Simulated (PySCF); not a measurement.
Work out the structure from these simulated measurements.

Formula: C9H9FO2.

| Property | Result |
| --- | --- |
| Couplings | largest of the computed one-bond spin–spin couplings (means over like bonds): 19F–13C -331.9, 13C–1H +174.4, 13C–1H +171.4, 13C–1H +170.8, 13C–1H +168.6, 13C–1H +151.9 (×2), 13C–1H +134.3 (×3) Hz [B3LYP/pcJ-1, spin–dipole term left out for some pairs] |
| Triplet | lowest triplet excitation (Tamm–Dancoff): 3.86 eV [TDA CAM-B3LYP/def2-SVPD] |
| Rotational structure | rotational constants A, B, C: 2.010, 0.600, 0.483 GHz [PBE0-D3(BJ)/def2-SVP] |
| UV, first state | lowest singlet excitation: 5.04 eV (246 nm, f = 0.042) [TDDFT CAM-B3LYP/def2-SVPD] |
| NMR, other nuclei | isotropic shieldings of nuclei other than C and H, by class: -71 (1 O), 117 (1 O), 278 (1 F) ppm [GIAO PBE0/pcSseg-1] |
| Dipole | 1.35 D [CAM-B3LYP/def2-SVPD] |
| Polarisability | 112.7 au [CAM-B3LYP/def2-SVPD] |
| 13C NMR | chemical shifts (computed TMS as zero) by class: 170.6 (1 C), 168.9 (1 C), 141.1 (1 C), 140.5 (1 C), 127.9 (1 C), 122.0 (1 C), 121.5 (1 C), 61.2 (1 C), 15.7 (1 C) ppm [GIAO PBE0/pcSseg-1] |

Electronic properties: PySCF, gas phase, density fitting. Levels stand in brackets. The structure is a single PBE0-D3(BJ)/def2-SVP conformer in the gas phase; no vibrational or solvent corrections. Each NMR value is the plain mean over a class of atoms that symmetry, rotation or inversion makes alike.

Question: Give a SMILES that accounts for the data.

Answer: Numbering: `[CH3:1][CH2:2][O:3][C:4](=[O:5])[c:6]1[cH:7][cH:8][cH:9][cH:10][c:11]1[F:12]`. Its formula, C9H9FO2, gives 5 degrees of unsaturation: 1 ring and 4 π bonds in the structure found (Kekulé form). 9 carbons fall into 9 classes; from least to most shielded: aromatic C–F carbon [C11] (170.6 ppm), ester carbonyl carbon [C4] (168.9 ppm), aromatic CH carbon [C7] (141.1 ppm), aromatic CH carbon [C9] (140.5 ppm), aromatic CH carbon [C8] (127.9 ppm), aromatic CH carbon [C10] (122.0 ppm), substituted aromatic carbon [C6] (121.5 ppm), chain sp3 carbon bound to oxygen [C2] (61.2 ppm), methyl carbon [C1] (15.7 ppm). The other shieldings belong to: -71 ppm, ester carbonyl oxygen [O5]; 117 ppm, ester single-bonded oxygen [O3]; 278 ppm, aryl fluorine [F12]. The couplings run between: -331.9 Hz, aryl fluorine [F12] and aromatic C–F carbon [C11]; +174.4 Hz, aromatic CH carbon [C7] and its hydrogen; +171.4 Hz, aromatic CH carbon [C8] and its hydrogen; +170.8 Hz, aromatic CH carbon [C10] and its hydrogen; +168.6 Hz, aromatic CH carbon [C9] and its hydrogen; +151.9 Hz, sp3 carbon bound to oxygen [C2] and its hydrogen (with 1 like pair); +134.3 Hz, methyl carbon [C1] and its hydrogen (with 2 like pairs). S1 is mainly HOMO→LUMO (weight 0.77); the largest Löwdin shares of the orbital it empties are 0.24 on an aromatic CH carbon, 0.19 on the aromatic C–F carbon and 0.12 on each of 2 atoms of one kind (aromatic CH carbon), of the orbital it fills 0.17 on an aromatic CH carbon, 0.14 on the substituted aromatic carbon, 0.13 on the ester carbonyl carbon and 0.11 on an aromatic CH carbon. The optimised geometry has point group C1 and is an asymmetric top. Structure: `CCOC(c1c(cccc1)F)=O`. Computed isomers that give other values at the same levels: `CCOC(=O)c1cccc(F)c1` (rotational constant A: 1.721 GHz; this holds for the one conformer computed); `CCOC(=O)c1ccc(F)cc1` (rotational constant A: 2.614 GHz; this holds for the one conformer computed). The assignments are read from this structure; whether some other isomer fits the data as well wasn't checked.

Conformer computed: `[CH3:1][CH2:2][O:3][C:4](=[O:5])[c:6]1[cH:7][cH:8][cH:9][cH:10][c:11]1[F:12]`: C1–C2–O3–C4 83°, C2–O3–C4–O5 1°, O3–C4–C6–C7 179°.

Wall times with 21 atoms in the input: PBE0/pcSseg-1 NMR shielding, 32 s on 2 threads; TDDFT CAM-B3LYP/def2-SVPD, 80 s on 2 threads; B3LYP/pcJ-1 indirect spin-spin coupling, 87 s on 2 threads; PBE0-D3(BJ)/def2-SVP geometry optimisation (3 runs), 2.1 to 8.4 min each on 1 to 2 threads. They ran on AMD EPYC or AMD EPYC 9R14 (where recorded). The times give a sense of scale, and aren't a controlled comparison. Some hosts were shared with other jobs.
